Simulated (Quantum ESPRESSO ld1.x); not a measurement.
Species: Zn. Configuration: [Ar] 3d10 4s2. Calculated with ld1.x of Quantum ESPRESSO 7.5: Dirac Kohn-Sham, BLYP, spin-unpolarised, spherical densities, point nucleus.

Radial electron density D(r) = 4 pi r^2 rho(r):

| r (bohr) | D(r) (e/bohr) |
|---|---|
| 0.001673 | 0.6895 |
| 0.001917 | 0.8860 |
| 0.002196 | 1.136 |
| 0.002516 | 1.453 |
| 0.002882 | 1.854 |
| 0.003302 | 2.357 |
| 0.003783 | 2.985 |
| 0.004334 | 3.766 |
| 0.005006 | 4.791 |
| 0.005735 | 5.980 |
| 0.00657 | 7.416 |
| 0.007527 | 9.131 |
| 0.008624 | 11.15 |
| 0.00988 | 13.48 |
| 0.01132 | 16.13 |
| 0.01297 | 19.07 |
| 0.01486 | 22.21 |
| 0.01702 | 25.47 |
| 0.0195 | 28.68 |
| 0.02234 | 31.64 |
| 0.0256 | 34.12 |
| 0.02933 | 35.88 |
| 0.0336 | 36.72 |
| 0.0385 | 36.55 |
| 0.04446 | 35.32 |
| 0.05094 | 33.47 |
| 0.05836 | 31.43 |
| 0.06686 | 29.83 |
| 0.0766 | 29.31 |
| 0.08776 | 30.31 |
| 0.1005 | 32.82 |
| 0.1152 | 36.32 |
| 0.132 | 39.76 |
| 0.1512 | 41.85 |
| 0.1732 | 41.49 |
| 0.1985 | 38.31 |
| 0.2274 | 32.92 |
| 0.2605 | 26.84 |
| 0.2984 | 21.90 |
| 0.3419 | 19.49 |
| 0.3949 | 19.93 |
| 0.4524 | 22.06 |
| 0.5183 | 24.08 |
| 0.5938 | 24.48 |
| 0.6803 | 22.68 |
| 0.7794 | 19.11 |
| 0.893 | 14.74 |
| 1.023 | 10.58 |
| 1.172 | 7.232 |
| 1.343 | 4.871 |
| 1.538 | 3.349 |
| 1.763 | 2.403 |
| 2.019 | 1.792 |
| 2.314 | 1.351 |
| 2.651 | 0.9970 |
| 3.037 | 0.7001 |
| 3.507 | 0.4450 |
| 4.018 | 0.2641 |
| 4.603 | 0.1406 |
| 5.274 | 0.06584 |
| 6.042 | 0.02660 |
| 6.923 | 0.009105 |
| 7.931 | 0.002593 |
| 9.087 | 0.0006003 |

D(r) has 3 maxima, at r = 0.0353, 0.159, 0.571 bohr, and minima at 0.0754, 0.359 bohr, inside which lie 2.11, 10.90 electrons.

The calculation behind this took 0.87 s on one thread (processor not recorded).
